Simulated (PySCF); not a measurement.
Input for PySCF:
```python
from pyscf import gto, scf, dft

mol = gto.M(
    atom='''
Ge    0.01682949    0.00687689    1.03311619
Br    1.00009172   -1.51961211   -0.47860423
Br   -1.01547868    1.51332467   -0.46595914
''',
    basis='def2-tzvpd',
    verbose=4,
)

mf = dft.RKS(mol)
mf.xc = 'lda,vwn'
mf = mf.density_fit(auxbasis='def2-universal-jkfit')
mf.kernel()
mf.analyze()
```

Problem. What does this run give for the total energy, nuclear repulsion energy, HOMO energy, HOMO-LUMO gap, dipole moment, number of basis functions?

Solution. 
```json
{
  "total_energy": "-7215.1843 Eh",
  "nuclear_repulsion_energy": "679.7088 Eh",
  "HOMO energy": "-7.01 eV",
  "HOMO-LUMO gap": "2.78 eV",
  "dipole_moment": "1.77 D",
  "number_of_basis_functions": "168"
}
```
